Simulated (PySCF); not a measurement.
What settings do to a single point of [Tl(NC)2]−

The sound run of [Tl(NC)2]− (singlet) uses PySCF 2.14.0, RKS B3LYP, Tl def2-SVP with ECP60, N def2-SVP, C def2-SVP; non-relativistic Hamiltonian with scalar-relativistic core potentials where named; density fitting; no spin-orbit coupling, grid (50, 194), threshold 1e-8 Eh and 55 cycles, at the relaxed geometry:

```xyz
5

Tl    0.0000    0.0000   -0.7088
N     1.8335    0.0000    0.8873
C     2.9247    0.0000    1.3350
N    -1.8335    0.0000    0.8873
C    -2.9247    0.0000    1.3350
```

There Tl1 has a Mulliken charge of 0.29 e and the dipole about the centre of mass is 8.70 D. Each run below changes one thing and starts from free metal ions and neutral atoms unless it says otherwise; with 55 cycles, smearing, a level shift and second-order steps follow where DIIS fails, and their cycles count. Energy shifts count from the sound run.

```csv
change,outcome,cycles,energy shift (eV),largest force component (eV/Å),charge on Tl1 (e),dipole about the centre of mass (D)
threshold 1e-05,converged,8,0.0002,0.01,0.29,8.71
```

(1) One further run converged with energy shift (eV) -0.0063, largest force component (eV/Å) 0.08, charge on Tl1 (e) 0.29, dipole about the centre of mass (D) 8.69. Which change was it?
A. all coordinates × 0.94
B. start from the bare core Hamiltonian, limit 67 cycles
C. grid (30, 86)

(2) And the other changes listed?

Forces carry noise of the integration grid, about 0.01 to 0.03 eV/Å.

Answers

(1) C.

(2) 
```csv
change,outcome,cycles,energy shift (eV),largest force component (eV/Å),charge on Tl1 (e),dipole about the centre of mass (D)
all coordinates × 0.94,converged,10,0.79,9.15,0.23,7.29
"start from the bare core Hamiltonian, limit 67 cycles",converged,13,0.0000,0.01,0.29,8.70
```

Timing: 6 timed runs behind this (inputs of 5 atoms) took 1.3 to 13 s of wall time each (median 1.9 s), on 2 threads of Arm Neoverse V2. The hosts were shared with other jobs, which can slow a run.
